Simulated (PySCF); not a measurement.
The vertical singlet excitations below were computed for one of the candidates. Method used: PySCF 2.14.0, density-fitted response routines, TDDFT CAM-B3LYP/def2-SVPD, vertical, gas phase, core orbitals frozen in the response. Geometries: PBE0-D3(BJ)/def2-SVP, one conformer each. Relativistic effects are left out although some hold elements past zinc.

```csv
state,E (eV),f
S1,5.78,0.052
S2,6.28,0.082
S3,6.58,0.023
S4,6.80,0.034
S5,6.92,0.062
S6,7.00,0.054
S7,7.13,0.132
S8,7.29,0.030
S9,7.42,0.0026
S10,7.47,0.043
```

Orbital energies (eV): HOMO-3 -11.00, HOMO-2 -9.73, HOMO-1 -8.85, HOMO -7.95, LUMO 0.62, LUMO+1 0.99, LUMO+2 1.35.

Question: Which structure fits? All have the formula C5H10GeO.
A. `C=CC/C=C\[O][GeH3]`
B. `OC[C@H]1C=C[CH2][GeH2]1`
C. `C=C1CC([O][GeH3])C1`
D. `[GeH3][O][C@H]1CC12CC2`
E. `[GeH3][O]C12CC(C1)C2`

Answer: A. Its S1, at 5.78 eV, is the lowest among the candidates; the nearest of the others has S1 at 6.30 eV. S1 is HOMO→LUMO (78%), HOMO→LUMO+1 (15%). Löwdin shares by element: HOMO carbon 65% or more, oxygen 20%; LUMO germanium 35%, hydrogen 19% or more, oxygen 9% (atoms not listed hold the other 37%). At the same level the other candidates give, for their lowest levels:
- `OC[C@H]1C=C[CH2][GeH2]1`: 6.60 eV (f 0.085); 6.73 eV (f 0.023); 6.79 eV (f 0.005); 6.98 eV (f 0.005); 7.36 eV (f 0.026); T1 4.24 eV; HOMO -8.26, LUMO 0.93 eV
- `C=C1CC([O][GeH3])C1`: 6.65 eV (f 0.022); 6.85 eV (f 0.308); 6.98 eV (f 0.068); 7.28 eV (f 0.013); 7.37 eV (f 0.012); T1 4.24 eV; HOMO -8.42, LUMO 0.88 eV
- `[GeH3][O][C@H]1CC12CC2`: 6.30 eV (f 0.010); 6.79 eV (f 0.018); 7.24 eV (f 0.011); 7.31 eV (f 0.014); 7.41 eV (f 0.003); T1 5.97 eV; HOMO -8.34, LUMO 0.88 eV
- `[GeH3][O]C12CC(C1)C2`: 6.69 eV (f 0.003); 7.23 eV (f 0.006); 7.46 eV (f 0.049); 7.90 eV (f 0.012); 7.92 eV (f 0.022); T1 6.36 eV; HOMO -8.95, LUMO 0.84 eV

The values belong to the conformer `[CH2:1]=[CH:2][CH2:3]/[CH:4]=[CH:5]\[O:6][GeH3:7]`: C1–C2–C3–C4 135°, C2–C3–C4–C5 -104°, C4–C5–O6–Ge7 65°.
Triplets come from the Tamm–Dancoff approximation.

Without π bonds the low states are Rydberg-like; a valence basis with one diffuse set may place them up to an eV too high.

Cost: 5 timed runs behind this (TDDFT CAM-B3LYP/def2-SVPD; inputs of 17 atoms) took 2.9 to 4.5 min of wall time each (median 3.6 min), on one thread of Arm Neoverse V1 or Arm Neoverse V2. The hosts were shared with other jobs.
